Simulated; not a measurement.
Consider the silylene formation by 1,1-elimination: `OC[SiH](O)F` → `OCO` + `F[SiH]`.

Program: an electronic-structure code. Geometries: PBE0-D4/def2-TZVP. ΔE: electronic, gas phase. CCSD(T)/CBS adds triple-zeta CCSD(T) − MP2 to the extrapolated MP2 energy (def2 sets, frozen cores). This one scheme is used for every species. Functionals use def2-TZVPP. Each species was taken in one conformer, which may not be the lowest.

`OC[SiH](O)F`:

```xyz
10

O    -1.431   -0.422    0.800
C    -0.892    0.503   -0.152
Si    0.900    0.041   -0.455
O     1.693   -0.035    0.966
F     0.842   -1.412   -1.132
H    -1.512   -1.278    0.371
H    -0.959    1.493    0.308
H    -1.495    0.541   -1.068
H     1.673    0.924   -1.352
H     1.181   -0.355    1.713
```

`OCO`:

Cartesian coordinates in Å:
```
O 0.596 0.757 0.747
C -0.339 0.194 -0.124
O 0.002 -1.098 -0.528
H 0.628 0.211 1.539
H -0.397 0.886 -0.971
H -1.327 0.100 0.339
H 0.838 -1.050 -1.002
```

`F[SiH]`:

Cartesian coordinates in Å:
```
F -0.818 0.365 0.859
Si 0.407 -0.502 0.271
H 0.411 0.137 -1.130
```

Q: Is it downhill or uphill in electronic energy at CCSD(T)/CBS, and by how much? (Best estimate.)

A: The calculation gave: Uphill: ΔE = +352.4 kJ/mol.

Q: What do these levels give: r2SCAN-D4, PBE0-D4, ωB97X-V, ωB97M-V, r2SCAN, MP2/def2-TZVPP, SCS-MP2/def2-TZVPP, CCSD(T)/def2-TZVPP, MP2/def2-QZVPP, SCS-MP2/def2-QZVPP, HF/CBS(def2), MP2/CBS(def2)? (Estimate.)

A: The calculation gave: r2SCAN-D4 368.7, PBE0-D4 352.0, ωB97X-V 353.6, ωB97M-V 343.1, r2SCAN 366.4, MP2/def2-TZVPP 365.8, SCS-MP2/def2-TZVPP 351.9, CCSD(T)/def2-TZVPP 343.2, MP2/def2-QZVPP 371.3, SCS-MP2/def2-QZVPP 357.9, HF/CBS(def2) 336.2, MP2/CBS(def2) 375.0 kJ/mol.

Largest T1 diagnostic among the species: 0.015.

In def2-TZVPP, CCSD(T) changes the Hartree–Fock value by +7.8 kJ/mol (the triples alone add +1.8 kJ/mol) and MP2 changes it by +30.4 kJ/mol. The D4 term adds +14.4 kJ/mol with B3LYP and +7.7 kJ/mol with PBE0; it sums over pairs of atoms, weighted by their polarisabilities, and B3LYP, whose exchange is more repulsive, gets the larger term. From PBE to PBE0 (25 % exact exchange), in def2-TZVPP and without D4, ΔE moves by +16.8 kJ/mol.

B3LYP here is the variant with VWN-RPA as its local correlation; programs differ in this.

Wall-clock times of runs on species here (3 to 10 atoms): PBE0-D4/def2-TZVPP single point (3 runs), 0.4 to 2.7 s each on 2 to 4 threads; B97M-V/def2-TZVPP single point (2 runs), 1.2 to 4 s each on 2 to 4 threads; wB97M-V/def2-TZVPP single point (3 runs), 1.6 to 11 s each on 2 to 4 threads; CCSD(T)/def2-QZVPP single point (2 runs), 3.1 to 4.4 s each on 2 threads, plus one NVIDIA H100 GPU for one of the runs; CCSD(T)/def2-TZVPP single point (3 runs), 0.75 s to 2.6 min each on 2 to 4 threads; PBE0-D4/def2-TZVP vibrational analysis (2 runs), 3.7 to 91 s each on 2 to 4 threads. They ran on AMD EPYC 7R13 or Arm Neoverse V1 (where recorded). Some hosts and some GPUs were shared, and the program was a development build.
